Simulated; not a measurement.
An input meant for WO4H, that is [WO3(OH)]- with one electron fewer (charge 0, doublet).

```yaml
crystal:
  periodic: [false, false, false]
  atoms:
    - {symbol: Xx, position_ang: [0.182892, 0.314097, 0.279966]}
    - {symbol: O, position_ang: [0.148149, 0.291504, 2.039745]}
    - {symbol: O, position_ang: [1.847470, 0.322012, -0.296620]}
    - {symbol: O, position_ang: [-0.632664, 1.751904, -0.329060]}
    - {symbol: O, position_ang: [-0.735606, -1.290749, -0.369420]}
    - {symbol: H, position_ang: [-0.810242, -1.388768, -1.324611]}
basis:
  gaussian: {orbitals: def2-TZVP, fitting: {mean_field: def2-universal-jkfit}}
magnetization: {spin_polarized: true, initial_magnetization: 1}
hamiltonian: {xc: {name: BLYP}, pseudopotentials: {relativity: scalar}}
```

```sh
$ dft run in.yaml --threads 4 --pin off --events-out ev --progress --plain --max-ram 3916MiB
```

Shortened log:

```
Error: YAML parse error: error: line 4 column 16: `Xx` is not an element symbol (H … Og, case-exact)
 --> <input>:4:16
2 |   periodic: [false, false, false]
3 |   atoms:
4 |     - {symbol: Xx, position_ang: [0.182892, 0.314097, 0.279966]}
5 |     - {symbol: O, position_ang: [0.148149, 0.291504, 2.039745]}
6 |     - {symbol: O, position_ang: [1.847470, 0.322012, -0.296620]}
```

**Question.** What is wrong with this run?

**Answer.** An element symbol is wrong. The input was rejected before any iteration.

The run behind this (6 atoms in its input) lasted 0.05 s of wall time on 4 threads of Arm Neoverse V1. The host was shared, and the program was a development build.
